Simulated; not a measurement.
Results of a calculation; reference values are marked as such.
Exchange energies: the exact (Fock) value of the Kohn-Sham orbitals and density-functional approximations, in hartree. Species: K4+ [Ne] 3s2 3p3; Hs2+ [Rn] 5f14 6d5 7s1; Sc3+ [Ar]; As4+ [Ar] 3d10 4s1. Code: a radial shooting solver on a logarithmic mesh with Libxc functionals. Model: non-relativistic Kohn-Sham, PBE, spin-polarised, spherical densities, point nucleus. Every spin shell is full or empty, so the densities are truly spherical. Functionals are evaluated on that one density, not self-consistently.

| functional | K4+ | Hs2+ | Sc3+ | As4+ |
|---|---|---|---|---|
| exact | -31.1389 | -561.004 | -37.3084 | -80.1904 |
| LDA | -28.735 | -542.34 | -34.563 | -75.612 |
| B88 | -31.133 | -561.20 | -37.297 | -80.312 |
| OPTX | -31.177 | -573.51 | -37.376 | -80.926 |
| SOGGA | -30.064 | -551.98 | -36.068 | -78.140 |
| G96 | -31.171 | -563.61 | -37.352 | -80.517 |
| APBE | -31.308 | -561.96 | -37.492 | -80.613 |
| SCAN | -31.220 | -560.79 | -37.418 | -80.421 |
| r2SCAN | -31.133 | -559.57 | -37.309 | -80.218 |
| MS2 | -31.150 | -557.10 | -37.298 | -79.916 |
| Tao-Mo | -31.070 | -556.32 | -37.201 | -79.737 |

Run times: 4 timed runs behind this took 0.19 to 0.54 s of wall time each, on one thread (processor not recorded).
